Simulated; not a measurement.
Species: the rutherfordium ion Rf+. Configuration: [Rn] 5f14 6d1.5 7s1.5 (fractional occupations, a model configuration).

Method: scalar-relativistic Kohn-Sham, LDA (Slater exchange, Perdew-Wang correlation), spin-polarised, spherical densities, point nucleus; open shells are filled with parallel spins first (spin-orbit coupling, left out, can overturn this in heavy ions); computed with a radial shooting solver on a logarithmic mesh with Libxc functionals.

Energy parts (eV):
total: -1047802.26
kinetic: 1321542.85
electron-nucleus: -2734810.64
Hartree: 381113.12
exchange-correlation: -15647.59

Orbitals (lengths in bohr, moments of r in powers of bohr; <r^-3> diverges for s and p1/2; r(max) is where P^2 peaks; r(90%) holds 90 % of the orbital's charge):
orbital  occ.  eigenvalue (eV)    r(max)  r(90%)  <r^-3>
1s up       1        -158209.0  0.006315  0.0211       -
1s down     1        -158209.0  0.006315  0.0211       -
2s up       1        -31096.06   0.03935  0.0740       -
2s down     1        -31096.04   0.03935  0.0740       -
2p up       3        -24411.33   0.03522  0.0752   81770
2p down     3        -24411.30   0.03522  0.0752   81770
3s up       1        -8151.620    0.1127   0.180       -
3s down     1        -8151.612    0.1127   0.180       -
3p up       3        -6348.679    0.1191   0.194   20840
3p down     3        -6348.670    0.1191   0.194   20840
3d up       5        -5096.350   0.09804   0.184    2027
3d down     5        -5096.336   0.09804   0.184    2027
4s up       1        -2226.405    0.2498   0.373       -
4s down     1        -2226.385    0.2498   0.373       -
4p up       3        -1641.980    0.2741   0.415    5840
4p down     3        -1641.960    0.2741   0.415    5840
4d up       5        -1165.015    0.2765   0.438   529.5
4d down     5        -1164.992    0.2765   0.438   529.5
4f up       7        -694.9323    0.2348   0.436   123.3
4f down     7        -694.9119    0.2348   0.436   123.3
5s up       1        -534.1256    0.5037   0.737       -
5s down     1        -534.0864    0.5037   0.737       -
5p up       3        -343.9520    0.5694   0.851    1570
5p down     3        -343.9158    0.5694   0.851    1570
5d up       5        -177.0650    0.6318   0.997   121.0
5d down     5        -177.0206    0.6318   0.997   121.0
5f up       7         -25.3487    0.7423    1.49   16.33
5f down     7         -25.1742    0.7419    1.47   16.43
6s up       1         -85.8003     1.043    1.62       -
6s down     1         -85.5202     1.042    1.61       -
6p up       3         -41.5674     1.283    2.12   241.0
6p down     3         -40.9849     1.279    2.10   244.6
6d up     1.5          -9.6761     1.906    3.82   7.072
6d down     0          -8.6745     1.884    3.90   7.159
7s up       1         -12.9479     2.637    4.34       -
7s down   0.5         -11.9066     2.648    4.44       -

The highest occupied level is 6d up at -9.676 eV. The density falls to 0.001 e/bohr^3 at r = 4.49 bohr. Summed over all electrons, <r^2> = 70.02 bohr^2, which gives a Langevin (diamagnetic) susceptibility term of -55.5 x 10^-6 cm^3/mol. Spin moment in Bohr magnetons: 2.

The run behind this took 0.39 s on one thread (processor not recorded).
